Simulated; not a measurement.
Reactions of H2OSeZn, SMILES `[OH][Zn][SeH]`.

Program: an electronic-structure code. Geometries: PBE0-D4/def2-TZVP. ΔE: electronic, gas phase. CCSD(T)/CBS is the MP2 limit (def2-TZVPP, def2-QZVPP) plus CCSD(T) − MP2 in def2-TZVPP, frozen cores. This one scheme is used for every species, atoms too. Functionals use def2-TZVPP. No spin–orbit coupling; open shells (•) take unrestricted orbitals. Spin–orbit coupling would lower the free atoms: a little for O; clearly for Se. Bonds to Se, Zn are less sure, by a few kJ/mol each and by 10 to 20 or more in all where they break to atoms, as the def2 sets lack core-valence functions. Scalar relativity is left out up to krypton. Each species was taken in one conformer, which may not be the lowest.

```
                                              reaction  r2SCAN-D4 (kJ/mol)  CCSD/CBS(def2) (kJ/mol)  CCSD(T)/CBS(def2) (kJ/mol)
    `[OH][Zn][SeH]` + `CCl` → `[OH][Zn][CH2]Cl` + H₂Se                 127                      135                         132
       `[OH][Zn][SeH]` + CH₃OH → `C[O][Zn][OH]` + H₂Se                  85                       92                          90
        `[OH][Zn][SeH]` + NH₃ → `[NH2][Zn][OH]` + H₂Se                  98                      105                         103
`[OH][Zn][SeH]` + silanol → `[OH][Zn][O][SiH3]` + H₂Se                  57                       57                          57
         `[OH][Zn][SeH]` → 2 H• + O• + Se• + Zn (atom)                1316                     1291                        1319
       `[OH][Zn][SeH]` + CH₃SH → `C[S][Zn][OH]` + H₂Se                  28                       34                          32
         `[OH][Zn][SeH]` + H₂S → `[OH][Zn][SH]` + H₂Se                  16                       20                          19
```

Largest T1 diagnostic: 0.017, for Zn (atom).

Wall times of runs on species here (3 to 8 atoms): CCSD(T)/def2-TZVPP single point (7 runs), 0.3 to 6.5 s each; r2SCAN-D4/def2-TZVPP single point (14 runs), 0.45 to 8 s each; PBE0-D4/def2-TZVP relaxation (14 runs), 0.6 s to 4.5 min each; PBE0-D4/def2-TZVP vibrational analysis (13 runs), 2.9 s to 2.5 min each. They ran on 2 to 4 threads of various AMD EPYC, Arm Neoverse and Intel Xeon processors (where recorded). Some hosts were shared, so the times are rough. The program was a development build.
